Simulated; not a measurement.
Sr2+, 36 electrons, occupied as [Kr]. Method: Dirac Kohn-Sham, PBE, spin-unpolarised, spherical densities, finite nucleus; Fermi nuclear charge, rms radius 4.224 fm; computed with a radial shooting solver on a logarithmic mesh with Libxc functionals.

Unscreened Slater integrals over Kohn-Sham orbitals (cm^-1). Large and small components are both included.

integral,value
"F0(4p3/2,4p3/2)",126930
"F2(4p3/2,4p3/2)",66726
"F0(4p3/2,4p1/2)",128210
"G2(4p3/2,4p1/2)",67313
"F0(4p3/2,4s1/2)",135400
"G1(4p3/2,4s1/2)",90706
"F0(4p3/2,3d5/2)",165090
"F2(4p3/2,3d5/2)",35563
"G1(4p3/2,3d5/2)",11505
"G3(4p3/2,3d5/2)",10874
"F0(4p1/2,4p1/2)",129540
"F0(4p1/2,4s1/2)",137010
"G1(4p1/2,4s1/2)",92646
"F0(4p1/2,3d5/2)",168170
"G3(4p1/2,3d5/2)",11382
"F0(4s1/2,4s1/2)",146090
"F0(4s1/2,3d5/2)",186320
"G2(4s1/2,3d5/2)",15440
"F0(3d5/2,3d5/2)",401470
"F2(3d5/2,3d5/2)",194970
"F4(3d5/2,3d5/2)",123250

Time and hardware: the run behind this took 0.13 s on one thread (processor not recorded).
